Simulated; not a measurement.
Valence configurations of Bh (all share [Rn]). Method: Dirac Kohn-Sham, PBE, spin-unpolarised, spherical densities, finite nucleus; open shells fill j = l - 1/2 first; Fermi nuclear charge, rms radius 5.97 fm (estimated from 0.836 A^(1/3) + 0.57 fm); computed with a radial shooting solver on a logarithmic mesh with Libxc functionals. Energies are relative to 5f14 6d5 7s2; eigenvalues in eV.

\begin{tabular}{lrrrrrr}
valence & E (eV) & e(5f5/2) & e(5f7/2) & e(6d3/2) & e(6d5/2) & e(7p1/2) \\ \hline
5f14 6d5 7s2 & 0.000 & -37.031 & -32.952 & -5.018 & -3.435 & - \\
5f14 6d4 7s2 7p1 & 1.598 & -39.472 & -35.390 & -6.760 & - & -3.039 \\
5f14 6d5.5 7s1.5 & 1.832 & -36.505 & -32.426 & -4.713 & -3.168 & - \\
5f14 6d6 7s1 & 3.712 & -36.024 & -31.945 & -4.438 & -2.930 & - \\
5f14 6d5 7s1 7p1 & 4.916 & -38.244 & -34.164 & -6.039 & -4.399 & -2.831 \\
5f14 6d3 7s2 7p2 & 5.891 & -42.468 & -38.380 & -8.743 & - & -3.874 \\
5f14 6d6 7p1 & 8.462 & -37.173 & -33.094 & -5.420 & -3.856 & -2.666 \\
5f14 6d5 7p2 & 10.005 & -39.367 & -35.287 & -6.962 & -5.271 & -3.362 \\
5f13.5 6d5.5 7s2 & 15.354 & -39.908 & -35.764 & -5.567 & -3.863 & - \\
5f12 6d7 7s2 & 68.608 & -48.586 & -44.249 & -7.183 & -5.128 & - \\
\end{tabular}

NIST lists [Rn] 5f14 6d5 7s2 as the ground configuration; this level of theory agrees among the configurations tried. The energies are those of spherical spin-averaged densities, not of single terms.

Timing: 10 timed runs behind this took 0.23 to 0.25 s of wall time each (median 0.24 s), on one thread (processor not recorded).
